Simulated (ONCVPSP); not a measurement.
Logarithmic derivatives: phosphorus (P), ONCV

P, optimised norm-conserving Vanderbilt (ONCV), made with ONCVPSP 4.0.1 (BLYP, scalar-relativistic). Core [Ne], reference 3s2 3p2 (charge +1). Waves: 3s: rc 1.64 bohr, ncon 4, nbas 7, qcut 4.6 1/bohr, 2 projectors, debl 2.6 Ha; 3p: rc 2.00 bohr, ncon 4, nbas 7, qcut 4.5 1/bohr, 2 projectors, debl 0.6 Ha; d scattering state at 0.13 Ha: rc 1.58 bohr, ncon 3, nbas 6, qcut 6.7 1/bohr, local. Local part: the d channel. Core correction: Teter function, fcfact 3.75, rcfact 1.3.

The phase is arctan(r·R′/R) of the radial function R(r), unwrapped; energies in Ha, scanned from -2 to 5 Ha. A pole is an energy at which the radial function vanishes at the test radius. The pseudo phase is shifted by a multiple of π to meet the all-electron one at the reference energy, and phase errors are pseudo minus all-electron; the curves can meet again beyond the range given. Levels narrower than the energy grid can be missing from the lists of poles.

```tsv
channel	radius (bohr)	reference energy (Ha)	poles, all-electron	poles, pseudo	unbroken range about the reference energy with phases within 0.05 rad	phase error 1 Ha above the reference energy (rad)
s	1.67	-0.85	1.37	1.37	below 4.1	-0.000
p	2.03	-0.52	0.65	0.65	below 2.3	-0.000
d	1.60	0.13	2.29	2.48	below 3.0	+0.009
```

Phases in the p channel:

```json
{"E (Ha)": "-1.98", "all-electron": "1.086", "pseudo": "1.086"}
{"E (Ha)": "-1.80", "all-electron": "1.022", "pseudo": "1.022"}
{"E (Ha)": "-1.62", "all-electron": "0.932", "pseudo": "0.932"}
{"E (Ha)": "-1.44", "all-electron": "0.801", "pseudo": "0.800"}
{"E (Ha)": "-1.26", "all-electron": "0.597", "pseudo": "0.596"}
{"E (Ha)": "-1.08", "all-electron": "0.275", "pseudo": "0.274"}
{"E (Ha)": "-0.90", "all-electron": "-0.175", "pseudo": "-0.175"}
{"E (Ha)": "-0.72", "all-electron": "-0.623", "pseudo": "-0.623"}
{"E (Ha)": "-0.54", "all-electron": "-0.943", "pseudo": "-0.943"}
{"E (Ha)": "-0.36", "all-electron": "-1.148", "pseudo": "-1.148"}
{"E (Ha)": "-0.18", "all-electron": "-1.282", "pseudo": "-1.282"}
{"E (Ha)": "0.00", "all-electron": "-1.375", "pseudo": "-1.375"}
{"E (Ha)": "0.18", "all-electron": "-1.445", "pseudo": "-1.445"}
{"E (Ha)": "0.36", "all-electron": "-1.500", "pseudo": "-1.500"}
{"E (Ha)": "0.54", "all-electron": "-1.546", "pseudo": "-1.546"}
{"E (Ha)": "0.72", "all-electron": "-1.587", "pseudo": "-1.587"}
{"E (Ha)": "0.90", "all-electron": "-1.625", "pseudo": "-1.625"}
{"E (Ha)": "1.08", "all-electron": "-1.662", "pseudo": "-1.662"}
{"E (Ha)": "1.26", "all-electron": "-1.700", "pseudo": "-1.701"}
{"E (Ha)": "1.44", "all-electron": "-1.742", "pseudo": "-1.743"}
{"E (Ha)": "1.62", "all-electron": "-1.789", "pseudo": "-1.792"}
{"E (Ha)": "1.80", "all-electron": "-1.848", "pseudo": "-1.853"}
{"E (Ha)": "1.98", "all-electron": "-1.924", "pseudo": "-1.934"}
{"E (Ha)": "2.16", "all-electron": "-2.031", "pseudo": "-2.053"}
{"E (Ha)": "2.34", "all-electron": "-2.196", "pseudo": "-2.242"}
{"E (Ha)": "2.52", "all-electron": "-2.471", "pseudo": "-2.574"}
{"E (Ha)": "2.70", "all-electron": "-2.924", "pseudo": "-3.114"}
{"E (Ha)": "2.88", "all-electron": "-3.472", "pseudo": "-3.672"}
{"E (Ha)": "3.06", "all-electron": "-3.882", "pseudo": "-4.027"}
{"E (Ha)": "3.24", "all-electron": "-4.125", "pseudo": "-4.227"}
{"E (Ha)": "3.42", "all-electron": "-4.271", "pseudo": "-4.349"}
{"E (Ha)": "3.60", "all-electron": "-4.366", "pseudo": "-4.430"}
{"E (Ha)": "3.78", "all-electron": "-4.433", "pseudo": "-4.488"}
{"E (Ha)": "3.96", "all-electron": "-4.482", "pseudo": "-4.532"}
{"E (Ha)": "4.14", "all-electron": "-4.520", "pseudo": "-4.567"}
{"E (Ha)": "4.32", "all-electron": "-4.551", "pseudo": "-4.596"}
{"E (Ha)": "4.50", "all-electron": "-4.576", "pseudo": "-4.621"}
{"E (Ha)": "4.68", "all-electron": "-4.598", "pseudo": "-4.644"}
{"E (Ha)": "4.86", "all-electron": "-4.616", "pseudo": "-4.664"}
```

The ONCVPSP run behind this took 2.5 s of wall time on one thread (processor not recorded).
